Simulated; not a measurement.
The numbers below are computed, except where a source is named.
Species: Cl+. Configuration: [Ne] 3s2 3p3.75 4s0.25 (fractional occupations, a model configuration). Code: a radial shooting solver on a logarithmic mesh with Libxc functionals. Model: Dirac Kohn-Sham, Wu-Cohen GGA, spin-unpolarised, spherical densities, finite nucleus; open shells fill j = l - 1/2 first; Fermi nuclear charge, rms radius 3.3654 fm.

Normalised radial functions P(r) = r R(r) (large component), r in bohr:

```
   r/bohr * 4s1/2 (the largest magnitude, 0.528, reaches the edge; | marks zero)
 0.005827                             |*
 0.006623                             |*
 0.007588                             |*
 0.008693                             | *
  0.00996                             | *
  0.01141                             | *
  0.01307                             | *
  0.01498                             |  *
  0.01716                             |  *
  0.01966                             |  *
  0.02252                             |  *
   0.0256                             |   *
  0.02933                             |   *
   0.0336                             |   *
   0.0385                             |   *
   0.0441                             |   *
  0.05053                             |   *
  0.05789                             |   *
  0.06632                             |   *
  0.07599                             |  *
  0.08705                             | *
  0.09974                             | *
   0.1134                             |*
   0.1299                            *|
   0.1488                           * |
   0.1705                         *   |
   0.1953                        *    |
   0.2238                       *     |
   0.2563                      *      |
   0.2937                     *       |
   0.3365                      *      |
   0.3855                       *     |
   0.4381                         *   |
    0.502                           * |
   0.5751                             | *
   0.6589                             |    *
   0.7549                             |        *
   0.8648                             |          *
   0.9908                             |            *
    1.135                             |            *
    1.301                             |          *
     1.49                             |       *
    1.707                             |  *
     1.94                          *  |
    2.223                   *         |
    2.547            *                |
    2.918       *                     |
    3.343    *                        |
     3.83  *                          |
    4.388   *                         |
    5.027     *                       |
    5.759         *                   |
    6.598              *              |
    7.499                  *          |
    8.592                      *      |
    9.843                         *   |
    11.28                           * |
    12.92                            *|
     14.8                             *
```

4s1/2: eigenvalue -6.175 eV, 3 radial nodes at r = 0.120, 0.540, 1.81 bohr, <r> = 4.53 bohr, 90 % of the charge inside 6.69 bohr.

Time and hardware: the calculation behind this took 0.12 s (wall time) on one thread (processor not recorded).
